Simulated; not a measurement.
Problem. The mean radii <r> (bohr) of the occupied orbitals of an atom or ion are listed with their occupations. All-electron calculation, scalar-relativistic Kohn-Sham, BLYP, spin-polarised, spherical densities, finite nucleus; Fermi nuclear charge, rms radius of each element as measured or else 0.836 A^(1/3) + 0.57 fm. Program: a radial shooting solver on a logarithmic mesh with Libxc functionals.

orbital  occ.      <r>
1s          2  0.01410
2s          2  0.05921
2p          6  0.05484
3s          2   0.1526
3p          6   0.1562
3d         10   0.1419
4s          2   0.3294
4p          6   0.3525
4d         10   0.3636
4f         14   0.3557
5s          2   0.6403

Name the element and its charge. Open shells, if any, are filled with parallel spins first.

Solution. Z = 90, thorium, charge +28: Th28+ in [Kr] 4d10 4f14 5s2. The 1s radius gives Z: for a bare nucleus <r> = (2 gamma + 1)/(2Z) with gamma = sqrt(1 - (Z/c)^2), 0.01393 bohr for Z = 90, and screening makes it slightly larger (0.01410 here). The occupations add up to 62, and the charge is Z minus that.

Time and hardware: the run behind this took 0.25 s of wall time on one thread (processor not recorded).
